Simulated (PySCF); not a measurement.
## Electric field gradients and quadrupole coupling constants

Species: C6H11FO2Si.
Z-matrix (Å and degrees, GFN2-xTB geometry), rows numbered from 1:
```
C 
C   1  1.5113
O   2  1.2154  1  121.81
C   2  1.4692  1  113.68  3   179.81
C   4  1.3414  2  126.70  1  -167.01
C   5  1.5013  4  121.83  2    -2.78
C   6  1.5247  5  111.24  4   -83.02
F   7  1.3832  6  110.66  5   -66.18
Si  5  1.9059  4  121.09  2   178.94
O   9  1.6159  5  111.24  4   108.02
H   1  1.0883  2  109.94  3  -124.59
H   1  1.0869  2  110.16  3    -3.44
H   1  1.0887  2  109.30  3   116.85
H   4  1.0816  2  114.72  1     9.97
H   6  1.0921  5  110.28  4   156.10
H   6  1.0913  5  110.60  4    35.04
H   7  1.0932  6  111.25  5   175.98
H   7  1.0919  6  111.36  5    52.57
H   9  1.4664  5  106.21  4  -130.74
H   9  1.4555  5  110.52  4    -6.63
H  10  0.9566  9  122.23  5    34.50
```

Field gradients from the PBE0/pcSseg-1 density (PySCF, non-relativistic), principal values in atomic units, ordered |Vxx| ≤ |Vyy| ≤ |Vzz|:

```csv
atom,Vxx,Vyy,Vzz
O3,0.6041,1.4110,-2.0151
O10,-0.3571,-1.0897,1.4468
```

Question: Find the asymmetry η = (Vxx − Vyy)/Vzz and the couplings χ = eQV/h (234.96 MHz × Q in barn × V in au), with Q(17O) = −0.0256 b.

Answer: 
```csv
atom,environment,nucleus,η,χzz (MHz),χxx (MHz),χyy (MHz)
O3,ketone oxygen,17O,0.40,12.12,-3.63,-8.49
O10,silanol oxygen,17O,0.51,-8.70,2.15,6.55
```

The tensor is traceless: Vxx + Vyy + Vzz = 0.

Question: What is Vzz at O3 in SI units (1 au = 9.71736 × 10²¹ V/m²)?

Answer: -2.0151 au = -19.581 × 10²¹ V/m².

Question: What couplings would deuterons (Q(2H) = 0.00286 b) have in place of the hydrogens, at this geometry?

Answer: 
| atom | bonded to | bond length (Å) | Vzz (au) | η | χzz (kHz) |
| --- | --- | --- | --- | --- | --- |
| H11 | C1 | 1.088 | 0.3125 | 0.03 | 210 |
| H12 | C1 | 1.087 | 0.3127 | 0.01 | 210 |
| H13 | C1 | 1.089 | 0.3122 | 0.03 | 210 |
| H14 | C4 | 1.082 | 0.3199 | 0.09 | 215 |
| H15 | C6 | 1.092 | 0.2998 | 0.04 | 201 |
| H16 | C6 | 1.091 | 0.2964 | 0.06 | 199 |
| H17 | C7 | 1.093 | 0.2915 | 0.07 | 196 |
| H18 | C7 | 1.092 | 0.2893 | 0.05 | 194 |
| H19 | Si9 | 1.466 | 0.1562 | 0.01 | 105 |
| H20 | Si9 | 1.455 | 0.1651 | 0.01 | 111 |
| H21 | O10 | 0.957 | 0.4879 | 0.06 | 328 |

One conformer (not necessarily the lowest) at the GFN2-xTB geometry, without solvent, vibrations or thermal averaging. GFN2-xTB bond lengths can be off by several hundredths of an ångström, more for odd bonds, and the gradients follow them. These gradients aren't converged with respect to the basis.

Time and hardware: the PBE0/pcSseg-1 NMR shielding run behind this (21 atoms in its input) took 49 s of wall time on one thread of Arm Neoverse V1, with a peak memory of 1.1 GiB. The host was shared, so the time is rough.
